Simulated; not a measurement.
Input file for B(H)2(OH)(HNMe2) (C2H10BNO), SMILES BO.CNC (of its parts, which are bonded in the computed structure), neutral, multiplicity 1, PBE0-D3(BJ)/def2-SVP.

Input:
```yaml
crystal:
  periodic: [false, false, false]
  atoms:
    - {symbol: B, position_ang: [-0.52206754, -0.49767400, -1.05985885]}
    - {symbol: H, position_ang: [0.40052538, -1.18650918, -1.38431485]}
    - {symbol: H, position_ang: [-1.55147119, -1.06197644, -0.86526392]}
    - {symbol: O, position_ang: [-0.71071327, 0.71100576, -1.77693180]}
    - {symbol: H, position_ang: [0.06682963, 0.96781797, -2.26794152]}
    - {symbol: C, position_ang: [1.11749863, 0.82806660, 0.57556641]}
    - {symbol: N, position_ang: [-0.09066658, 0.01750077, 0.56180077]}
    - {symbol: C, position_ang: [-0.01652631, -1.09239305, 1.49711568]}
    - {symbol: H, position_ang: [1.33467880, 1.21682328, 1.57529644]}
    - {symbol: H, position_ang: [1.95560347, 0.21761089, 0.24118181]}
    - {symbol: H, position_ang: [0.99277381, 1.66041146, -0.11367287]}
    - {symbol: H, position_ang: [-0.88733606, 0.60776832, 0.78579574]}
    - {symbol: H, position_ang: [0.17280652, -0.75011096, 2.51925001]}
    - {symbol: H, position_ang: [0.78897300, -1.75680865, 1.18814589]}
    - {symbol: H, position_ang: [-0.94850721, -1.65124930, 1.46757390]}
basis:
  gaussian:
    orbitals: def2-SVP
hamiltonian:
  xc: pbe0
  dispersion: d3bj
relax: {f_tol: 0.002, max_steps: 200}
```

It prints:

```
WARN dft: RAYON_NUM_THREADS=1 ignored (pool sized by the plan → 1); use --threads N
Functional definition: PBE0
integrals: 0.09 GiB planned
1347 factors; integrals over basis functions are off by at most 3.0e-4 eV
mean field: 0.53 GiB planned
mean field evaluation 1: about -6431.8494 eV, gradient 5.8e1 eV
mean field evaluation 2: about -6428.4520 eV, gradient 7.3e1 eV
mean field evaluation 4: about -6439.0896 eV, gradient 2.4e0 eV
mean field evaluation 8: about -6439.1584 eV, gradient 2.7e-1 eV
mean field evaluation 16: about -6439.1586 eV, gradient 2.1e-5 eV
mean field -6439.15856933 eV, -236.6347128044 hartree, gradient 2.1e-5 eV, S^2 0.000000; 0 other end points of the search recorded, 0 dependent functions left out
the calculation of the forces begins
reference -6439.15859783 eV, -236.6347138518 hartree; 21, 21 occupied and 99, 99 virtual orbitals, 1347 factors
relax step   1: F+E_penalty+E_count = -6439.41002592 eV  Δ(F+E_penalty+E_count) = +0.000e0 eV  max|allowed force component| = 9.808e-1 eV/Å  Δτ_max = 0.0000 Å  (26 SCF iters, accepted)
these checks for a lower state are left out or cut short: starts, cluster_reference, orbital_swaps, neighbouring_geometries, increment
integrals: 0.09 GiB planned
1347 factors; integrals over basis functions are off by at most 3.0e-4 eV
mean field: 0.53 GiB planned
mean field -6439.21525033 eV, -236.6367957927 hartree, gradient 9.0e-6 eV, S^2 0.000000; 0 other end points of the search recorded, 0 dependent functions left out
the calculation of the forces begins
reference -6439.21527889 eV, -236.6367968423 hartree; 21, 21 occupied and 99, 99 virtual orbitals, 1347 factors
relax step   2: F+E_penalty+E_count = -6439.46668684 eV  Δ(F+E_penalty+E_count) = -5.666e-2 eV  max|allowed force component| = 3.940e-1 eV/Å  Δτ_max = 0.0717 Å  (29 SCF iters, accepted)
these checks for a lower state are left out or cut short: starts, cluster_reference, orbital_swaps, neighbouring_geometries, increment
integrals: 0.09 GiB planned
1347 factors; integrals over basis functions are off by at most 3.0e-4 eV
mean field: 0.53 GiB planned
mean field -6439.22946223 eV, -236.6373180706 hartree, gradient 9.0e-6 eV, S^2 0.000000; 0 other end points of the search recorded, 0 dependent functions left out
the calculation of the forces begins
reference -6439.22949082 eV, -236.6373191211 hartree; 21, 21 occupied and 99, 99 virtual orbitals, 1347 factors
relax step   3: F+E_penalty+E_count = -6439.48112481 eV  Δ(F+E_penalty+E_count) = -1.444e-2 eV  max|allowed force component| = 2.420e-1 eV/Å  Δτ_max = 0.0404 Å  (30 SCF iters, accepted)
these checks for a lower state are left out or cut short: starts, cluster_reference, orbital_swaps, neighbouring_geometries, increment
integrals: 0.09 GiB planned
1347 factors; integrals over basis functions are off by at most 3.1e-4 eV
mean field: 0.53 GiB planned
mean field evaluation 32: about -6439.1749 eV, gradient 1.1e-2 eV
mean field -6439.23399624 eV, -236.6374846922 hartree, gradient 9.1e-6 eV, S^2 0.000000; 0 other end points of the search recorded, 0 dependent functions left out
the calculation of the forces begins
reference -6439.23402476 eV, -236.6374857403 hartree; 21, 21 occupied and 99, 99 virtual orbitals, 1347 factors
relax step   4: F+E_penalty+E_count = -6439.48634824 eV  Δ(F+E_penalty+E_count) = -5.223e-3 eV  max|allowed force component| = 1.468e-1 eV/Å  Δτ_max = 0.0241 Å  (30 SCF iters, accepted)
these checks for a lower state are left out or cut short: starts, cluster_reference, orbital_swaps, neighbouring_geometries, increment
integrals: 0.09 GiB planned
1347 factors; integrals over basis functions are off by at most 3.5e-4 eV
mean field: 0.53 GiB planned
mean field -6439.19513428 eV, -236.6360565416 hartree, gradient 2.5e-5 eV, S^2 0.000000; 0 other end points of the search recorded, 0 dependent functions left out
the calculation of the forces begins
reference -6439.19516273 eV, -236.6360575872 hartree; 21, 21 occupied and 99, 99 virtual orbitals, 1347 factors
relax step   5: F+E_penalty+E_count = -6439.44637013 eV  Δ(F+E_penalty+E_count) = +3.998e-2 eV  max|allowed force component| = 9.044e-1 eV/Å  Δτ_max = 0.0843 Å  (27 SCF iters, rejected (line search))
these checks for a lower state are left out or cut short: starts, cluster_reference, orbital_swaps, neighbouring_geometries, increment
integrals: 0.09 GiB planned
1347 factors; integrals over basis functions are off by at most 3.2e-4 eV
mean field: 0.53 GiB planned
mean field -6439.23625556 eV, -236.6375677206 hartree, gradient 9.0e-6 eV, S^2 0.000000; 0 other end points of the search recorded, 0 dependent functions left out
the calculation of the forces begins
reference -6439.23628405 eV, -236.6375687677 hartree; 21, 21 occupied and 99, 99 virtual orbitals, 1347 factors
relax step   6: F+E_penalty+E_count = -6439.48834639 eV  Δ(F+E_penalty+E_count) = -1.998e-3 eV  max|allowed force component| = 5.967e-2 eV/Å  Δτ_max = 0.0387 Å  (30 SCF iters, accepted)
these checks for a lower state are left out or cut short: starts, cluster_reference, orbital_swaps, neighbouring_geometries, increment
integrals: 0.09 GiB planned
1347 factors; integrals over basis functions are off by at most 3.3e-4 eV
mean field: 0.53 GiB planned
mean field -6439.23641639 eV, -236.6375736312 hartree, gradient 9.0e-6 eV, S^2 0.000000; 0 other end points of the search recorded, 0 dependent functions left out
the calculation of the forces begins
reference -6439.23644486 eV, -236.6375746774 hartree; 21, 21 occupied and 99, 99 virtual orbitals, 1347 factors
relax step   7: F+E_penalty+E_count = -6439.48851620 eV  Δ(F+E_penalty+E_count) = -1.698e-4 eV  max|allowed force component| = 1.664e-2 eV/Å  Δτ_max = 0.0109 Å  (30 SCF iters, accepted)
these checks for a lower state are left out or cut short: starts, cluster_reference, orbital_swaps, neighbouring_geometries, increment
integrals: 0.09 GiB planned
1347 factors; integrals over basis functions are off by at most 3.2e-4 eV
mean field: 0.53 GiB planned
mean field evaluation 64: about -6439.2365 eV, gradient 2.2e-5 eV
mean field -6439.23648473 eV, -236.6375761426 hartree, gradient 2.2e-5 eV, S^2 0.000000; 0 other end points of the search recorded, 0 dependent functions left out
the calculation of the forces begins
reference -6439.23651320 eV, -236.6375771890 hartree; 21, 21 occupied and 99, 99 virtual orbitals, 1347 factors
relax step   8: F+E_penalty+E_count = -6439.48854814 eV  Δ(F+E_penalty+E_count) = -3.194e-5 eV  max|allowed force component| = 9.329e-3 eV/Å  Δτ_max = 0.0035 Å  (22 SCF iters, accepted)
these checks for a lower state are left out or cut short: starts, cluster_reference, orbital_swaps, neighbouring_geometries, increment
integrals: 0.09 GiB planned
1347 factors; integrals over basis functions are off by at most 3.2e-4 eV
mean field: 0.53 GiB planned
mean field -6439.23647877 eV, -236.6375759234 hartree, gradient 3.1e-5 eV, S^2 0.000000; 0 other end points of the search recorded, 0 dependent functions left out
the calculation of the forces begins
reference -6439.23650724 eV, -236.6375769697 hartree; 21, 21 occupied and 99, 99 virtual orbitals, 1347 factors
relax step   9: F+E_penalty+E_count = -6439.48855882 eV  Δ(F+E_penalty+E_count) = -1.067e-5 eV  max|allowed force component| = 1.671e-3 eV/Å  Δτ_max = 0.0009 Å  (19 SCF iters, accepted)
integrals: 0.09 GiB planned
1347 factors; integrals over basis functions are off by at most 3.2e-4 eV
mean field: 0.53 GiB planned
mean field -6439.23647877 eV, -236.6375759234 hartree, gradient 3.1e-5 eV, S^2 0.000000; 1 other end points of the search recorded, 0 dependent functions left out
the calculation of the forces begins
reference -6439.23650724 eV, -236.6375769697 hartree; 21, 21 occupied and 99, 99 virtual orbitals, 1347 factors
Total energy: -6439.48858729 eV, -236.6468407407 hartree
Atom 0 at    -0.504836    -0.444819    -0.997684 Å, force    -0.001434     0.001671     0.000426 eV/Å
Atom 1 at     0.429584    -1.184100    -1.327670 Å, force     0.000007    -0.000043    -0.000128 eV/Å
Atom 2 at    -1.566147    -1.038470    -0.796679 Å, force     0.000184    -0.000442    -0.000365 eV/Å
Atom 3 at    -0.659221     0.766308    -1.744064 Å, force     0.000397    -0.000988     0.000360 eV/Å
Atom 4 at     0.041955     0.860660    -2.389948 Å, force     0.000239    -0.000040     0.000026 eV/Å
Atom 5 at     1.114724     0.850608     0.580168 Å, force    -0.000679     0.001136    -0.000700 eV/Å
Atom 6 at    -0.091752     0.024830     0.562659 Å, force     0.001033    -0.001203     0.000351 eV/Å
Atom 7 at    -0.022720    -1.117398     1.470884 Å, force    -0.000501    -0.000095     0.000555 eV/Å
Atom 8 at     1.314429     1.263311     1.581478 Å, force     0.000103    -0.000010     0.000130 eV/Å
Atom 9 at     1.965447     0.230875     0.263691 Å, force    -0.000022     0.000002    -0.000198 eV/Å
Atom 10 at     0.977724     1.660681    -0.146669 Å, force     0.000241    -0.000504     0.000482 eV/Å
Atom 11 at    -0.884268     0.613167     0.828271 Å, force     0.000254     0.000193    -0.000243 eV/Å
Atom 12 at     0.173022    -0.801340     2.507347 Å, force    -0.000150    -0.000038    -0.000447 eV/Å
Atom 13 at     0.783331    -1.783420     1.134544 Å, force     0.000197     0.000205    -0.000025 eV/Å
Atom 14 at    -0.968870    -1.670607     1.417414 Å, force     0.000131     0.000156    -0.000223 eV/Å
Dipole moment:     0.501573     0.223280     0.820204 e Å
```

Self-consistency was reached.

Cost: very roughly 40 core-seconds.
